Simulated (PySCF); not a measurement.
**Identify the compound**

An unknown has the formula C5H12Si. Its calculated NMR data are:

¹H NMR (500 MHz, computed): δ 2.83 (m, 1H), 1.29 (d, 6H), 0.54 (m, 1H), 0.50 (m, 2H), 0.41 (m, 2H).

¹³C{¹H} NMR (computed): δ 23.3 (CH3), 18.1 (CH), -4.2 (CH2).

Calculated, not measured (PySCF): σ from GIAO-PBE0/pcSseg-1, coordinates at the GFN2-xTB level. Single conformer, relativity neglected, gas phase, equivalent nuclei averaged.

δ = σ(ref) − σ, references computed at the same level: ¹H and ¹³C against TMS.

Question: Which of these isomers gave the spectra?
A. C[C@H]1C[Si@@H](C)C1
B. CC(C)[SiH]1CC1
C. C1CC[SiH2]CC1
D. C=C(C)[SiH](C)C
E. CCC1C[SiH2]C1
F. C/C=C(/C)C[SiH3]

Answer: B. 

- Rings plus π bonds: 1 (1 ring in the answer).
- 3 carbon signals for 5 carbons: some carbons are equivalent by symmetry or fast rotation.
- Carbon types of the structure: 1 × CH, 2 × CH2, 2 × CH3, leaving 1 H on heteroatoms.
- δC 23.3: methyl carbon; aliphatic region, no heteroatom directly attached.
- δC 18.1: sp3 CH bonded to Si.
- δC -4.2: three-membered-ring carbon; carbons of three-membered rings are unusually shielded.
- δH 0.54: hydrogen on an sp3 CH bonded to Si; an electropositive neighbour shields it, as in TMS itself.
- δH 0.50, 0.41: hydrogen on a three-membered-ring carbon; cyclopropane-type protons are shielded by the ring.

The others: C/C=C(/C)C[SiH3] would give 5 carbon signals, not 3; C=C(C)[SiH](C)C would give 4 carbon signals, not 3; C[C@H]1C[Si@@H](C)C1 would give 4 carbon signals, not 3; CCC1C[SiH2]C1 would give 4 carbon signals, not 3; C1CC[SiH2]CC1 would give 4 signals for carbon-bound and other non-exchanging H, not 5.

Shifts are as computed. Against solution values, carbons near 30 ppm lie about +3 ppm off and those near 130 ppm about +5 ppm. Of 1309 compounds with measured shifts, 239 miss one by over three times the rms of a fit or turn the order of signals round; such compounds aren't used in these exercises. Multiplicities follow the n + 1 count of equivalent neighbours, as no J values were calculated; m marks all less simple cases, F and P coupling included.

Cost: 6 timed runs behind this (PBE0/pcSseg-1 NMR shielding; inputs of 18 atoms) needed 20 to 52 s of wall time each (median 39 s), on one thread of Arm Neoverse N1 (where recorded). Some hosts were shared with other jobs, which can slow a run.
